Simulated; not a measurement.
Hf, configuration [Xe] 4f14 5d2 6s2.

Calculated with a radial shooting solver on a logarithmic mesh with Libxc functionals: scalar-relativistic Kohn-Sham, LDA (Slater exchange, VWN5 correlation), spin-polarised, spherical densities, point nucleus; open shells are filled with parallel spins first (spin-orbit coupling, left out, can overturn this in heavy ions).

Energy parts (hartree):
total: -15069.2483
kinetic: 16509.2609
electron-nucleus: -37186.3054
Hartree: 5906.4176
exchange-correlation: -298.6213

Orbitals (lengths in bohr, moments of r in powers of bohr; <r^-3> diverges for s and p1/2; r(90%) holds 90 % of the orbital's charge):
[
 {"orbital": "1s down", "occ.": "1", "eigenvalue (hartree)": "-2397.234", "<1/r>": "83.77", "<r^2>": "0.0004955", "<r^-3>": "-", "r(90%)": "0.0345"},
 {"orbital": "1s up", "occ.": "1", "eigenvalue (hartree)": "-2397.234", "<1/r>": "83.77", "<r^2>": "0.0004955", "<r^-3>": "-", "r(90%)": "0.0345"},
 {"orbital": "2s up", "occ.": "1", "eigenvalue (hartree)": "-410.0108", "<1/r>": "19.56", "<r^2>": "0.007648", "<r^-3>": "-", "r(90%)": "0.125"},
 {"orbital": "2s down", "occ.": "1", "eigenvalue (hartree)": "-410.0089", "<1/r>": "19.56", "<r^2>": "0.007648", "<r^-3>": "-", "r(90%)": "0.125"},
 {"orbital": "2p up", "occ.": "3", "eigenvalue (hartree)": "-360.1493", "<1/r>": "17.85", "<r^2>": "0.006288", "<r^-3>": "17770", "r(90%)": "0.117"},
 {"orbital": "2p down", "occ.": "3", "eigenvalue (hartree)": "-360.1477", "<1/r>": "17.85", "<r^2>": "0.006288", "<r^-3>": "17770", "r(90%)": "0.117"},
 {"orbital": "3s up", "occ.": "1", "eigenvalue (hartree)": "-93.39776", "<1/r>": "7.233", "<r^2>": "0.04985", "<r^-3>": "-", "r(90%)": "0.306"},
 {"orbital": "3s down", "occ.": "1", "eigenvalue (hartree)": "-93.39731", "<1/r>": "7.233", "<r^2>": "0.04985", "<r^-3>": "-", "r(90%)": "0.306"},
 {"orbital": "3p up", "occ.": "3", "eigenvalue (hartree)": "-78.50450", "<1/r>": "6.708", "<r^2>": "0.05047", "<r^-3>": "3919", "r(90%)": "0.312"},
 {"orbital": "3p down", "occ.": "3", "eigenvalue (hartree)": "-78.50400", "<1/r>": "6.708", "<r^2>": "0.05047", "<r^-3>": "3919", "r(90%)": "0.312"},
 {"orbital": "3d up", "occ.": "5", "eigenvalue (hartree)": "-60.84752", "<1/r>": "6.348", "<r^2>": "0.04190", "<r^-3>": "509.8", "r(90%)": "0.294"},
 {"orbital": "3d down", "occ.": "5", "eigenvalue (hartree)": "-60.84645", "<1/r>": "6.348", "<r^2>": "0.04190", "<r^-3>": "509.8", "r(90%)": "0.294"},
 {"orbital": "4s up", "occ.": "1", "eigenvalue (hartree)": "-18.78836", "<1/r>": "3.068", "<r^2>": "0.2479", "<r^-3>": "-", "r(90%)": "0.673"},
 {"orbital": "4s down", "occ.": "1", "eigenvalue (hartree)": "-18.78707", "<1/r>": "3.068", "<r^2>": "0.2479", "<r^-3>": "-", "r(90%)": "0.673"},
 {"orbital": "4p up", "occ.": "3", "eigenvalue (hartree)": "-13.90008", "<1/r>": "2.793", "<r^2>": "0.2822", "<r^-3>": "901.9", "r(90%)": "0.725"},
 {"orbital": "4p down", "occ.": "3", "eigenvalue (hartree)": "-13.89875", "<1/r>": "2.793", "<r^2>": "0.2822", "<r^-3>": "901.9", "r(90%)": "0.725"},
 {"orbital": "4d up", "occ.": "5", "eigenvalue (hartree)": "-7.58351", "<1/r>": "2.476", "<r^2>": "0.3328", "<r^-3>": "99.41", "r(90%)": "0.805"},
 {"orbital": "4d down", "occ.": "5", "eigenvalue (hartree)": "-7.58169", "<1/r>": "2.476", "<r^2>": "0.3327", "<r^-3>": "99.43", "r(90%)": "0.804"},
 {"orbital": "5s up", "occ.": "1", "eigenvalue (hartree)": "-2.47405", "<1/r>": "1.173", "<r^2>": "1.453", "<r^-3>": "-", "r(90%)": "1.64"},
 {"orbital": "5s down", "occ.": "1", "eigenvalue (hartree)": "-2.45344", "<1/r>": "1.177", "<r^2>": "1.444", "<r^-3>": "-", "r(90%)": "1.63"},
 {"orbital": "5p up", "occ.": "3", "eigenvalue (hartree)": "-1.32178", "<1/r>": "0.9731", "<r^2>": "2.064", "<r^-3>": "118.8", "r(90%)": "1.98"},
 {"orbital": "5p down", "occ.": "3", "eigenvalue (hartree)": "-1.29341", "<1/r>": "0.9784", "<r^2>": "2.044", "<r^-3>": "120.5", "r(90%)": "1.97"},
 {"orbital": "4f up", "occ.": "7", "eigenvalue (hartree)": "-0.62400", "<1/r>": "1.915", "<r^2>": "0.5999", "<r^-3>": "15.53", "r(90%)": "1.15"},
 {"orbital": "4f down", "occ.": "7", "eigenvalue (hartree)": "-0.61828", "<1/r>": "1.920", "<r^2>": "0.5911", "<r^-3>": "15.61", "r(90%)": "1.14"},
 {"orbital": "6s up", "occ.": "1", "eigenvalue (hartree)": "-0.20429", "<1/r>": "0.3739", "<r^2>": "13.00", "<r^-3>": "-", "r(90%)": "5.01"},
 {"orbital": "6s down", "occ.": "1", "eigenvalue (hartree)": "-0.17660", "<1/r>": "0.3601", "<r^2>": "14.05", "<r^-3>": "-", "r(90%)": "5.24"},
 {"orbital": "5d up", "occ.": "2", "eigenvalue (hartree)": "-0.11904", "<1/r>": "0.5456", "<r^2>": "7.468", "<r^-3>": "4.328", "r(90%)": "4.04"},
 {"orbital": "5d down", "occ.": "0", "eigenvalue (hartree)": "-0.08386", "<1/r>": "0.5305", "<r^2>": "8.451", "<r^-3>": "4.157", "r(90%)": "4.35"},
 {"orbital": "6p up", "occ.": "0", "eigenvalue (hartree)": "-0.05904", "<1/r>": "0.2568", "<r^2>": "27.81", "<r^-3>": "6.739", "r(90%)": "7.45"},
 {"orbital": "6p down", "occ.": "0", "eigenvalue (hartree)": "-0.04583", "<1/r>": "0.2386", "<r^2>": "32.19", "<r^-3>": "5.356", "r(90%)": "8.05"},
 {"orbital": "7s up", "occ.": "0", "eigenvalue (hartree)": "-0.00356", "<1/r>": "0.1018", "<r^2>": "215.2", "<r^-3>": "-", "r(90%)": "21.5"},
 {"orbital": "7s down", "occ.": "0", "eigenvalue (hartree)": "-0.00214", "<1/r>": "0.09033", "<r^2>": "298.3", "<r^-3>": "-", "r(90%)": "25.7"}
]

The highest occupied level is 5d up at -3.239 eV. For comparison, the ionisation energy in NIST's Atomic Spectra Database is 6.825 eV (measured). In exact Kohn-Sham theory the highest level is minus the ionisation energy, but local and semilocal functionals leave it too shallow, through self-interaction and a potential that decays too fast; potentials with the right tail come closer. Spin moment in Bohr magnetons: 2. The density falls to 0.001 e/bohr^3 at r = 4.96 bohr.

Run time: the run behind this took 0.5 s of wall time on one thread (processor not recorded).
